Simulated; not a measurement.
Species: I XXXVII. Configuration: [Ne] 3s2 3p5 (the NIST ground configuration). All-electron calculation, non-relativistic Kohn-Sham, SCAN, spin-polarised, spherical densities, point nucleus; open shells are filled with parallel spins first (spin-orbit coupling, left out, can overturn this in heavy ions); meta-GGA in the generalised Kohn-Sham scheme; relativity is left out, which matters for an element this heavy. Program: a radial shooting solver on a logarithmic mesh with Libxc functionals.

Normalised radial functions P(r) = r R(r), r in bohr:

```
   r/bohr * 2s down, o 2p down, + 3s down (the largest magnitude, 3.03, reaches the edge; | marks zero, & curves that meet)
 0.002842                             o  + *
 0.003528                             o  +   *
 0.004413                             |o  +   *
 0.005477                             |o  +    *
 0.006853                             |o   +    *
 0.008505                             | o   +     *
  0.01056                             |  o  +      *
  0.01321                             |   o  +      *
  0.01639                             |     o+      *
   0.0205                             |     + o   *
  0.02545                             |   +     *o
  0.03158                             | +   *       o
  0.03951                            &|                 o
  0.04904                     *  +    |                     o
  0.06135             *      +        |                        o
  0.07614      *           +          |                          o
   0.0945  *               +          |                          o
   0.1182   *                  +      |                      o
   0.1467       *                     +                 o
   0.1836              *              |        +  o
   0.2278                    *        |      o        +
   0.2828                         *   |  o               +
   0.3538                            *|o              +
   0.4391                             &         +
   0.5493                             &   +
   0.6817                             &+
   0.8461                             &
```

2s down: eigenvalue -6720.9 eV, 1 radial node at r = 0.0386 bohr, <r> = 0.122 bohr, 90 % of the charge inside 0.187 bohr. 2p down: eigenvalue -6449.6 eV, 0 radial nodes, <r> = 0.104 bohr, 90 % of the charge inside 0.167 bohr. 3s down: eigenvalue -2564.2 eV, 2 radial nodes at r = 0.0370, 0.146 bohr, <r> = 0.297 bohr, 90 % of the charge inside 0.429 bohr.

Time and hardware: the calculation behind this took 0.07 s (wall time) on one thread (processor not recorded).
